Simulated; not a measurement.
Values are calculated unless marked as measured or tabulated.
Ionisation of the radium ion Ra+, [Rn] 7s1, to [Rn] as the strength of local exchange is varied. Level of theory: scalar-relativistic Kohn-Sham, Slater X-alpha exchange (alpha = 2/3 is LDA exchange), no correlation, spin-unpolarised, spherical densities, finite nucleus; Fermi nuclear charge, rms radius 5.7211 fm (a radial shooting solver on a logarithmic mesh with Libxc functionals).

| alpha | E(Ra+) (hartree) | exchange (hartree) | IE (eV) | -e of the level emptied (eV) | <r> of it (bohr) |
|---|---|---|---|---|---|
| 0.566 | -24877.8837 | -350.6066 | 8.999 | 6.606 (7s) | 4.480 |
| 0.611 | -24905.9743 | -378.9063 | 9.222 | 6.824 (7s) | 4.423 |
| 0.624 | -24914.0952 | -387.0934 | 9.287 | 6.888 (7s) | 4.407 |
| 0.667 | -24940.9755 | -414.2109 | 9.502 | 7.100 (7s) | 4.355 |
| 0.694 | -24957.8686 | -431.2673 | 9.639 | 7.235 (7s) | 4.323 |
| 0.739 | -24986.0489 | -459.7447 | 9.869 | 7.462 (7s) | 4.271 |
| 0.941 | -25112.9359 | -588.3454 | 10.933 | 8.523 (7s) | 4.054 |

NIST Atomic Spectra Database: 10.147 eV (measured). The Delta-SCF value meets it near alpha = 0.79. Spin polarisation and multiplet splitting are left out, so open shells lie too high by an amount that depends on their filling.

Beside tabulated values, note that spin-unpolarised runs miss the spin-polarisation part of the exchange energy of open shells, and scalar-relativistic runs lack spin-orbit coupling.

Timing: 14 timed runs behind this took 0.2 to 0.23 s of wall time each (median 0.22 s), on one thread (processor not recorded).
